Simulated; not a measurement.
Db2+, configuration [Rn] 5f14 6d2 7s1.

Calculated with a radial shooting solver on a logarithmic mesh with Libxc functionals: Dirac Kohn-Sham, PBE, spin-unpolarised, spherical densities, point nucleus; open shells are shared between the two j in proportion to 2j + 1; speed of light set to 13703.6 atomic units (100 times the physical value, a model run).

Energy parts (hartree):
part                       energy
total                 -35130.0540
kinetic                35124.5660
electron-nucleus      -83288.8805
Hartree                13575.1909
exchange-correlation    -540.9304

Orbitals (lengths in bohr, moments of r in powers of bohr):
orbital  occ.  eigenvalue (hartree)       <r^4>
1s1/2       2             -4858.489   1.923e-07
2s1/2       2             -865.9902  0.00002944
2p1/2       2             -841.6082  0.00001810
2p3/2       4             -841.5907  0.00001811
3s1/2       2             -228.2794   0.0009084
3p1/2       2             -215.9920   0.0007773
3p3/2       4             -215.9879   0.0007773
3d3/2       4             -193.0222   0.0004822
3d5/2       6             -193.0210   0.0004822
4s1/2       2             -62.08079     0.01593
4p1/2       2             -56.13882     0.01593
4p3/2       4             -56.13770     0.01593
4d3/2       4             -44.98708     0.01544
4d5/2       6             -44.98679     0.01544
4f5/2       6             -29.32678     0.01319
4f7/2       8             -29.32668     0.01319
5s1/2       2             -14.47211      0.2454
5p1/2       2             -11.97319      0.2834
5p3/2       4             -11.97290      0.2834
5d3/2       4              -7.48691      0.4056
5d5/2       6              -7.48684      0.4056
6s1/2       2              -2.55501       6.089
5f5/2       6              -1.98894       1.284
5f7/2       8              -1.98893       1.284
6p1/2       2              -1.82597       9.545
6p3/2       4              -1.82593       9.546
6d3/2     0.8              -0.76661       39.54
6d5/2     1.2              -0.76661       39.54
7s1/2       1              -0.61050       211.3

The highest occupied level is 7s1/2 at -16.613 eV. The density falls to 0.001 e/bohr^3 at r = 4.34 bohr.

The run behind this needed 0.17 s on one thread (processor not recorded).
